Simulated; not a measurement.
Computed order of ionisation of flerovium. At each step one electron was removed from each of the four highest sub-shells of the ion before, moves of one valence electron (up to charge 6) and the configuration listed by NIST were tried, and the lowest configuration was kept. Method: scalar-relativistic Kohn-Sham, PBE, spin-polarised, spherical densities, finite nucleus; Fermi nuclear charge, rms radius of each element as measured or else 0.836 A^(1/3) + 0.57 fm; computed with a radial shooting solver on a logarithmic mesh with Libxc functionals. Open shells are filled with parallel spins first.

species  lowest configuration found  margin to the next tried (eV)  IE (eV)
Fl           [Rn] 5f14 6d10 7s2 7p2                         11.203    6.492
Fl+          [Rn] 5f14 6d10 7s2 7p1                         12.425   12.767
Fl2+             [Rn] 5f14 6d10 7s2                         13.960   35.388
Fl3+             [Rn] 5f14 6d10 7s1                          3.673   46.349
Fl4+                 [Rn] 5f14 6d10                          4.078   62.836
Fl5+                  [Rn] 5f14 6d9                          5.243   76.964
Fl6+                  [Rn] 5f14 6d8                          6.404   91.588
Fl7+                  [Rn] 5f14 6d7                         65.347   106.64
Fl8+                  [Rn] 5f14 6d6                         66.737   122.07
Fl9+                  [Rn] 5f14 6d5                         68.168   142.90
Fl10+                 [Rn] 5f14 6d4                         64.561   159.64
Fl11+                 [Rn] 5f14 6d3                         66.577   176.69
Fl12+                 [Rn] 5f14 6d2                         68.719   194.03
Fl13+                 [Rn] 5f14 6d1                         71.004   211.60

Open shells are spherical and high-spin; term and fine-structure splittings are not resolved. Spin-orbit splitting is averaged out at the scalar-relativistic level.

Time and hardware: 15 timed runs behind this took 0.51 to 5.5 s of wall time each (median 0.58 s), on one thread (processor not recorded).
